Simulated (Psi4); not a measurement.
The aim was a calculation of iodobenzene (C$_{6}$H$_{5}$I), singlet, at a GFN2-xTB geometry (all electrons, no relativity) with M06-L in Psi4.

Here is a job for Psi4.
```
memory 2 GB

molecule {
0 1
I 
C  1 2.120069
C  2 1.382574 1 119.382653
C  3 1.384591 2 119.124569 1 180.000000
C  4 1.384621 3 120.310197 2 0.000001
C  5 1.384621 4 119.895775 3 -0.000001
C  2 1.382574 3 121.234694 4 -0.000001
H  3 1.079241 2 120.560189 7 180.000000
H  4 1.079715 3 119.429300 8 -0.000000
H  5 1.079517 4 120.052113 9 0.000000
H  6 1.079715 7 119.429300 2 180.000000
H  7 1.079241 2 120.560189 3 -180.000000
}

set {
  basis 6-31g*
  scf_type pk
}

energy('m06-l')
print_variables()
```

The log (banner, timings and long lists left out):

```
Traceback (most recent call last):
  File "psi4", line 375, in <module>
  File "<string>", line 33, in <module>
  File "site-packages/psi4/driver/driver.py", line 533, in energy
  File "site-packages/psi4/driver/procrouting/proc.py", line 2760, in run_scf
  File "site-packages/psi4/driver/procrouting/proc.py", line 1934, in scf_helper
  File "site-packages/psi4/driver/p4util/python_helpers.py", line 229, in _core_wavefunction_build
  File "site-packages/psi4/driver/p4util/python_helpers.py", line 169, in _pybuild_basis
  File "site-packages/psi4/driver/qcdb/libmintsbasisset.py", line 722, in pyconstruct
  File "site-packages/psi4/driver/qcdb/libmintsbasisset.py", line 976, in construct

psi4.driver.qcdb.exceptions.BasisSetNotFound: BasisSet::construct: Unable to find a basis set for atom 1 for key BASIS among:
  Shell Entries: ['I']
  Basis Sets: [('6-31G*', '6-31G*', None)]
  File Path: tmpe_z5ntt8, tmpe_z5ntt8, basis
  Input Blocks:

Printing out the relevant lines from the Psithon --> Python processed input file:
    H  7 1.079241 2 120.560189 3 -180.000000
    """)
    core.IO.set_default_namespace("")
    core.set_global_option("BASIS", "6-31g*")
    core.set_global_option("SCF_TYPE", "pk")
--> energy('m06-l')
    print_variables()

!----------------------------------------------------------------------------------!
!                                                                                  !
!  BasisSet::construct: Unable to find a basis set for atom 1 for key BASIS among: !
!   Shell Entries: ['I']                                                           !
!   Basis Sets: [('6-31G*', '6-31G*', None)]                                       !
!   File Path: tmpe_z5ntt8,      !
!     tmpe_z5ntt8,               !
!     basis                                          !
!   Input Blocks:                                                                  !
!                                                                                  !
!----------------------------------------------------------------------------------!

QcdbException BasisSetNotFound: BasisSet::construct: Unable to find a basis set for atom 1 for key BASIS among:
  Shell Entries: ['I']
  Basis Sets: [('6-31G*', '6-31G*', None)]
  File Path: tmpe_z5ntt8, tmpe_z5ntt8, basis
  Input Blocks:
```

Problem. Find the mistake and give the fix.

Solution. Psi4's 6-31G* has no functions for iodine (atom 1). The program stops before any SCF cycle: `psi4.driver.qcdb.exceptions.BasisSetNotFound: BasisSet::construct: Unable to find a basis set for atom 1 for key BASIS among:`. Mend: use a set that covers all elements, such as STO-3G.
```diff
 set {
-  basis 6-31g*
+  basis sto-3g
   scf_type pk
```
The mended run converges to -7081.78297 Eh.
